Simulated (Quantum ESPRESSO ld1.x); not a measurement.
Results of a calculation; reference values are marked as such.
All-electron atom: Md2.4+ in [Rn] 5f12.6 (fractional occupations, a model configuration). Code: ld1.x of Quantum ESPRESSO 7.5. Model: Dirac Kohn-Sham, PW91, spin-unpolarised, spherical densities, point nucleus; open shells are shared between the two j in proportion to 2j + 1.

Spin-orbit splittings of the eigenvalues, e(l+1/2) - e(l-1/2), with zeta = 2 splitting/(2l+1) and mean radii in bohr:

shell  occ.  splitting (eV)  zeta (eV)  <r> j=l-1/2  <r> j=l+1/2
2p        6            6171       4114      0.03875      0.05031
3p        6            1457      971.2       0.1188       0.1394
3d       10           277.0      110.8       0.1196       0.1255
4p        6           397.3      264.9       0.2711       0.3103
4d       10           69.93      27.97       0.3037       0.3148
4f       14           19.54      5.583       0.2971       0.3024
5p        6           103.8      69.21       0.5723       0.6545
5d       10           15.26      6.105       0.7138       0.7417
5f     12.6           2.199     0.6283        1.043        1.080
6p        6           16.07      10.71        1.361        1.632

Cost: the calculation behind this took 2.1 s on one thread (processor not recorded).
